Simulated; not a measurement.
Reaction (hydrogenolysis of the Si–F bond): `CC[SiH2]F` + H₂ → `CC[SiH3]` + H–F

Computed with an electronic-structure code on PBE0-D4/def2-TZVP structures; ΔE is electronic, products minus reactants. CBS: MP2 limit from def2 TZ/QZ plus the TZ coupled-cluster correction, frozen cores. This one scheme is used for every species. Functionals use def2-TZVPP. HSE06 is defined as in plane-wave codes. One conformer a species, not always the lowest.

```json
{"level": "B97M-V", "ΔE (kcal/mol)": "29.0", "difference from CCSD(T)/CBS": "1.3"}
{"level": "HSE06-D4", "ΔE (kcal/mol)": "25.8", "difference from CCSD(T)/CBS": "-1.9"}
{"level": "ωB97M-V", "ΔE (kcal/mol)": "28.5", "difference from CCSD(T)/CBS": "0.8"}
{"level": "B2PLYP", "ΔE (kcal/mol)": "28.5", "difference from CCSD(T)/CBS": "0.8"}
{"level": "PBE-QIDH", "ΔE (kcal/mol)": "26.9", "difference from CCSD(T)/CBS": "-0.8"}
{"level": "revPBE", "ΔE (kcal/mol)": "25.6", "difference from CCSD(T)/CBS": "-2.1"}
{"level": "r2SCAN", "ΔE (kcal/mol)": "29.3", "difference from CCSD(T)/CBS": "1.6"}
{"level": "PBE0", "ΔE (kcal/mol)": "25.7", "difference from CCSD(T)/CBS": "-2.0"}
{"level": "r2SCAN0", "ΔE (kcal/mol)": "28.3", "difference from CCSD(T)/CBS": "0.6"}
{"level": "CAM-B3LYP", "ΔE (kcal/mol)": "28.8", "difference from CCSD(T)/CBS": "1.1"}
{"level": "LC-ωPBE", "ΔE (kcal/mol)": "26.9", "difference from CCSD(T)/CBS": "-0.8"}
{"level": "RPA@PBE/def2-TZVPP", "ΔE (kcal/mol)": "26.9", "difference from CCSD(T)/CBS": "-0.8"}
{"level": "MP2/def2-SVP", "ΔE (kcal/mol)": "25.8", "difference from CCSD(T)/CBS": "-1.9"}
{"level": "CCSD/def2-SVP", "ΔE (kcal/mol)": "24.1", "difference from CCSD(T)/CBS": "-3.6"}
{"level": "HF/def2-QZVPP", "ΔE (kcal/mol)": "28.8", "difference from CCSD(T)/CBS": "1.1"}
{"level": "CCSD/CBS(def2)", "ΔE (kcal/mol)": "27.5", "difference from CCSD(T)/CBS": "-0.2"}
{"level": "CCSD(T)/CBS", "ΔE (kcal/mol)": "27.7", "difference from CCSD(T)/CBS": "0"}
```

Largest T1 diagnostic among the species: 0.010.

From r2SCAN to r2SCAN0 (25 % exact exchange), in def2-TZVPP and without D4, ΔE moves by −1.0 kcal/mol. At CCSD(T), def2-SVP lies −3.4 kcal/mol from the extrapolated value and def2-TZVPP −0.5 kcal/mol. Leaving LDA and LC-ωPBE aside and taking each functional with its dispersion term where it has one, the values, not all of them listed here, spread over 3.5 kcal/mol, from HSE06-D4 to r2SCAN-D4.

CCSD(T)/CBS has its own doubt, a few kJ/mol and more with outer-core shells, so smaller differences from it don't rank the levels.

Wall-clock times of runs on species here (2 to 11 atoms): CCSD(T)/def2-QZVPP single point (3 runs), 0.15 to 43 s each on 2 threads, plus one NVIDIA H100 GPU for one of the runs; CCSD(T)/def2-SVP single point (4 runs), 0.1 to 4.2 s each on 2 threads; LC-wPBE/def2-TZVPP single point, 2.7 s on 2 threads; B97M-V/def2-TZVPP single point (4 runs), 0.15 to 8.5 s each on 2 threads; PBE0-D4/def2-TZVP relaxation (4 runs), 0.15 to 22 s each on 2 threads, plus one NVIDIA H100 GPU for one of the runs; PBE0-D4/def2-TZVP vibrational analysis (4 runs), 0.15 s to 1.7 min each on 2 threads, plus one NVIDIA H100 GPU for one of the runs. The processor was AMD EPYC 7R13 (where recorded). Some hosts and some GPUs were shared with other jobs. The program was a development build.
